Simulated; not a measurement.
Task: Charge is removed step by step from the 6p3/2 level of the berkelium ion Bk3+, starting from [Hg] 5f8 6p(1/2: 2, 3/2: 4). Code: a radial shooting solver on a logarithmic mesh with Libxc functionals. Model: Dirac Kohn-Sham, LDA (Slater exchange, Perdew-Wang correlation), spin-unpolarised, spherical densities, finite nucleus; open shells fill j = l - 1/2 first; Fermi nuclear charge, rms radius 5.82 fm (estimated from 0.836 A^(1/3) + 0.57 fm). At the starting occupation the eigenvalue is -47.578 eV. Estimate the energy to remove one whole electron from this level, the eigenvalue at the end, and how far E(n) bends from a straight line.

Result: Delta-SCF 53.777 eV; final eigenvalue -60.068 eV; the deviation from the straight line is -1.561 eV at 0.5 electron removed, the largest on the grid computed. Slater's transition state (half an electron removed) gives 53.754 eV. Integrating minus the eigenvalue over the occupation (Janak's theorem) gives 53.777 eV. The mean slope of the eigenvalue, de/dn, is 12.5 eV per electron.

Run times: 9 timed runs behind this took 0.18 s of wall time each, on one thread (processor not recorded).
